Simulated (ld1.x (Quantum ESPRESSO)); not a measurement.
PBEsol ultrasoft dataset for neodymium, scalar-relativistic all-electron reference.

Nd (Z = 60), ultrasoft, made with ld1.x (Quantum ESPRESSO) 7.5 (PBEsol, scalar-relativistic). Core [Kr] 4d10 4f3, reference 5s2 5p6 5d1.5 6s1.5 6p0. Waves: 5s (bound): rcut 2.40, rcutus 2.80 bohr; 6s (bound): rcut 2.40, rcutus 2.80 bohr; 5p (bound): rcut 2.30, rcutus 2.65 bohr; 6p (bound, empty): rcut 2.30, rcutus 2.65 bohr; 5d (bound): rcut 2.10, rcutus 2.20 bohr; 5d channel at 4.95 Ry: rcut 2.10, rcutus 2.20 bohr. Local part: all-electron potential smoothed inside 1.75 bohr (lloc = -1). Core correction: Bessel-smoothed model core inside 1.40 bohr. Augmentation charge: PSQ, radius 2.30 bohr.

All-electron outer shells of the reference configuration (PBEsol, scalar-relativistic, ld1.x):

| shell | level (eV) | outermost node (bohr) | outermost maximum (bohr) |
| --- | --- | --- | --- |
| 4d | -122.19 | 0.29 | 0.62 |
| 5s | -42.89 | 0.72 | 1.31 |
| 5p | -23.90 | 0.77 | 1.48 |
| 4f | -6.11 | – | 0.65 |
| 6s | -3.62 | 1.74 | 3.64 |
| 5d | -2.45 | 0.87 | 2.10 |
| 6p | -1.18 | 2.08 | 4.86 |

Results:

- Configuration tests: test run stopped at test 3 of 7 (negative rho)
- Lowest eigenvalue of the overlap operator: -2.68 (d channel); it is negative, so in a basis up to 400 Ry S is not positive definite and the file is unfit for use
- Density cutoff estimated by the generator: 83 Ry

The ghost test of this file was not conclusive. Its overlap operator is not positive definite in a basis up to 400 Ry (lowest eigenvalue s -0.0044, p -0.13, d -2.68), so the file is unfit for use: the generalised eigenproblem breaks down once the basis is large enough, and its test numbers describe a broken file.

Generation and tests took about 1.4 s on one core of a shared server CPU.
